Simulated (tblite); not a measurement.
C4H5FNP.
Atom-mapped SMILES: `[CH3:1][c:2]1[cH:3][nH:4][c:5]([F:6])[p:7]1` (hydrogens: H8, H9, H10 on C1; H11 on C3; H12 on N4)

The geometry is computed with GFN2-xTB (gas phase).

Entries marked ? are missing. Bonds in one row agree within 0.01 Å.

```json
{"coordinate": "C1–C2", "value": "1.494 Å"}
{"coordinate": "C2–C3", "value": "?"}
{"coordinate": "C3–N4", "value": "?"}
{"coordinate": "N4–C5", "value": "?"}
{"coordinate": "C5–F6", "value": "1.342 Å"}
{"coordinate": "C5–P7", "value": "1.718 Å"}
{"coordinate": "C2–P7", "value": "1.780 Å"}
{"coordinate": "C1–H8, C1–H9, C1–H10", "value": "1.088 Å"}
{"coordinate": "C3–H11", "value": "1.075 Å"}
{"coordinate": "N4–H12", "value": "1.009 Å"}
{"coordinate": "C1–C2–C3", "value": "124.4°"}
{"coordinate": "C1–C2–P7", "value": "123.6°"}
{"coordinate": "C3–C2–P7", "value": "?"}
{"coordinate": "C2–C3–N4", "value": "113.4°"}
{"coordinate": "C3–N4–C5", "value": "112.2°"}
{"coordinate": "N4–C5–F6", "value": "?"}
{"coordinate": "N4–C5–P7", "value": "115.4°"}
{"coordinate": "F6–C5–P7", "value": "?"}
{"coordinate": "C2–P7–C5", "value": "87.1°"}
```

Question: Estimate the withheld lengths and angles.

Answer: 
- C2–C3 = 1.362 Å, aromatic (substituted aromatic carbon to aromatic CH next to a ring nitrogen); 0.10 Å below the sum of covalent radii, 1.46 Å.
- C3–N4 = 1.362 Å, aromatic (aromatic CH next to a ring nitrogen to pyrrole-type nitrogen); 0.08 Å below the sum of covalent radii, 1.44 Å.
- N4–C5 = 1.349 Å, aromatic (pyrrole-type nitrogen to aromatic C–F carbon); 0.09 Å below the sum of covalent radii, 1.44 Å.
- C3–C2–P7 = 112.0°, at the substituted aromatic carbon, inside a 5-membered ring; the outer atoms are 2.615 Å apart.
- N4–C5–F6 = 116.2°, at the aromatic C–F carbon; the outer atoms are 2.286 Å apart.
- F6–C5–P7 = 128.4°, at the aromatic C–F carbon; the outer atoms are 2.760 Å apart.

Radii are Cordero's, carbon taken as 0.76, 0.73 or 0.69 Å for four, three, and two or fewer neighbours.

Its GFN2-xTB frequencies are all real (lowest 23 cm⁻¹). 2 starts were optimised and ended at 0.00 and 0.12 kcal/mol (GFN2-xTB); the lowest of these is shown.
